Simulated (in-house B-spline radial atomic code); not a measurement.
Ionisation energies along the 72-electron series, configuration [Xe] 4f14 5d4, as differences of self-consistent energies. Dirac energy differences include first-order Breit, QED and recoil terms. NIST's values go from ground level to ground level; the uncertainty of those that are theory runs from under 0.1 % in few-electron ions to several per cent in heavy many-electron ones. Computed with a radial B-spline atomic code at the basis-set limit: Dirac-Hartree-Fock, average of the configuration, finite nuclei.

For ions that NIST doesn't list, the configuration is carried over from the isoelectronic series.

| ion | configuration after | ionisation energy (eV) | IE/(q+1)² (eV) | Breit and QED recoil part (eV) | tabulated value (eV) | tabulated kind | computed minus tabulated (eV) |
| --- | --- | --- | --- | --- | --- | --- | --- |
| Ds38+ | [Xe] 4f14 5d3 | 1348.1 | 0.88633 | -0.89214 | 1369 | tabulated theory | -20.9 |
| Rg39+ | [Xe] 4f14 5d3 | 1406.7 | 0.87921 | -0.94939 | - | - | - |
| Cn40+ | [Xe] 4f14 5d3 | 1466.5 | 0.87241 | -1.0088 | - | - | - |
| Fl42+ | [Xe] 4f14 5d3 | 1589.6 | 0.85969 | -1.1344 | - | - | - |
| Mc43+ | [Xe] 4f14 5d3 | ? | ? | ? | - | - | - |
| Lv44+ | [Xe] 4f14 5d3 | ? | ? | ? | - | - | - |
| Ts45+ | [Xe] 4f14 5d3 | 1782.8 | 0.84253 | -1.3398 | - | - | - |
| Og46+ | [Xe] 4f14 5d3 | 1849.5 | 0.83726 | -1.413 | - | - | - |

Problem. Fill in the row of Mc43+.

Solution. ionisation energy (eV): 1652.8; IE/(q+1)² (eV): 0.85372; Breit and QED recoil part (eV): -1.2005.

Problem. Fill in the row of Lv44+.

Solution. ionisation energy (eV): 1717.2; IE/(q+1)² (eV): 0.84801; Breit and QED recoil part (eV): -1.269.

Where a p, d or f electron is removed, the computed value is a mean over both j, so it misses the tabulated one by a part of the spin-orbit splitting; averaging over terms and missing correlation add to the gap, relatively most at low charge.

Cost: 16 timed runs behind this needed 0.81 to 1.9 s of wall time each (median 1 s), on one thread (processor not recorded).
